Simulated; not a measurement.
Reactions of CH₇F₂NSi₂, SMILES `C[SiH](F)N[SiH2]F`.

Program: an electronic-structure code. Geometries: PBE0-D4/def2-TZVP. ΔE: electronic, gas phase. CCSD(T)/CBS adds triple-zeta CCSD(T) − MP2 to the extrapolated MP2 energy (def2 sets, frozen cores). For Ga, Ge outer-core shells are correlated without core-valence functions, which leaves a few kJ/mol of doubt a bond. Scalar relativity is left out up to krypton. Each species was taken in one conformer, which may not be the lowest.

| reaction | CCSD(T)/CBS(def2) (kJ/mol) |
| --- | --- |
| `C[SiH](F)N[SiH2]F` + `C=C/C=C\F` → `C[SiH2]N[SiH2]F` + `C=CC=C(F)F` | 225 |
| `C[SiH](F)N[SiH2]F` + `O[SiH2]S[SiH](Cl)Cl` → `O[SiH2]S[SiH2]F` + `C[SiH](F)N[SiH](Cl)Cl` | 5 |
| `C[SiH](F)N[SiH2]F` + CH₃NH₂ → `CN[SiH](C)F` + `N[SiH2]F` | 5 |
| `C[SiH](F)N[SiH2]F` + `B[SiH2]CF` → `C[SiH](F)CF` + `B[SiH2]N[SiH2]F` | ? |
| `C[SiH](F)N[SiH2]F` + `[CH3][GeH]([F])[Cl]` → `F[SiH2][GeH]([F])[Cl]` + `CN[SiH](C)F` | 171 |
| `C[SiH](F)N[SiH2]F` + `OC[SiH](F)F` → `C[SiH](F)CO` + `F[SiH2]N[SiH](F)F` | -3 |
| `C[SiH](F)N[SiH2]F` + `C=C[SiH2][SiH2]S` → `C=C[SiH](F)N[SiH2]F` + `C[SiH2][SiH2]S` | ? |
| `C[SiH](F)N[SiH2]F` + `[CH3][GaH2]` → `F[SiH2][GaH2]` + `CN[SiH](C)F` | 152 |

Problem. Fill in the missing values. (An estimate is asked.)

Solution. Computed: `C[SiH](F)N[SiH2]F` + `B[SiH2]CF` → `C[SiH](F)CF` + `B[SiH2]N[SiH2]F`: +27.0 kJ/mol; `C[SiH](F)N[SiH2]F` + `C=C[SiH2][SiH2]S` → `C=C[SiH](F)N[SiH2]F` + `C[SiH2][SiH2]S`: +3.6 kJ/mol.

Largest T1 diagnostic: 0.013, for `F[SiH2][GaH2]`.

Wall times of runs on species here (7 to 14 atoms): PBE0-D4/def2-TZVP relaxation (23 runs), 4.4 s to 3.1 min each on 2 to 4 threads, plus one NVIDIA H100 GPU for 4 of the runs; PBE0-D4/def2-TZVP vibrational analysis (13 runs), 25 s to 3.5 min each on 2 to 4 threads, plus one NVIDIA H100 GPU for one of the runs. They ran on various AMD EPYC, Arm Neoverse and Intel Xeon processors (where recorded). Some hosts and some GPUs were shared, so the times are rough. The program was a development build.
